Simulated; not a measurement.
Reactions of `NB1C[SiH2]1`.

Program: an electronic-structure code. Geometries: PBE0-D4/def2-TZVP. ΔE: electronic, gas phase. CCSD(T)/CBS adds triple-zeta CCSD(T) − MP2 to the extrapolated MP2 energy (def2 sets, frozen cores). This one scheme is used for every species, atoms too. DFT in def2-TZVPP. Open shells (•) are unrestricted, without spin–orbit coupling. Spin–orbit coupling would lower the free atoms: a little for B, C, Si. Elements past krypton have def2 core potentials. For Br, I outer-core shells are correlated without core-valence functions, so the limit isn't a true one: a few kJ/mol of doubt a bond, and 10 to 20 or more in all where bonds break to atoms. Scalar relativity is left out up to krypton. One conformer a species, not always the lowest.

```csv
reaction,HF/CBS(def2) (kJ/mol),PBE0-D4 (kJ/mol),CCSD/CBS(def2) (kJ/mol),ωB97X-V (kJ/mol)
`NB1C[SiH2]1` + HBr → `BrB1C[SiH2]1` + NH₃,59,49,46,54
`NB1C[SiH2]1` + H₂ → `B1C[SiH2]1` + NH₃,102,111,103,111
`NB1C[SiH2]1` → `[SiH3]N1BC1`,-29,19,1,1
`NB1C[SiH2]1` → B• + C• + 6 H• + N• + Si•,2608,3592,3507,3591
`NB1C[SiH2]1` + PH₃ → `PB1C[SiH2]1` + NH₃,113,92,96,101
`NB1C[SiH2]1` + SiH₄ → `[SiH3]B1C[SiH2]1` + NH₃,152,123,125,133
`NB1C[SiH2]1` + CH₃OH → `COB1C[SiH2]1` + NH₃,-6,-3,-6,-6
`NB1C[SiH2]1` + HI → `IB1C[SiH2]1` + NH₃,73,58,54,65
```

Question: Give the CCSD(T)/CBS values in the same order. (Estimate.)

Answer: the program gave: 43, 103, 4, 3557, 92, 120, -7, 49 kJ/mol.

Largest T1 diagnostic: 0.017, for `PB1C[SiH2]1`.

Wall times of runs on species here (2 to 12 atoms): PBE0-D4/def2-TZVPP single point (15 runs), 0.05 to 7.5 s each on 2 to 4 threads; PBE0-D4/def2-TZVP vibrational analysis (14 runs), 0.15 s to 4.9 min each on 2 threads. They ran on various AMD EPYC, Arm Neoverse and Intel Xeon processors (where recorded). Some hosts were shared with other jobs. The program was a development build.
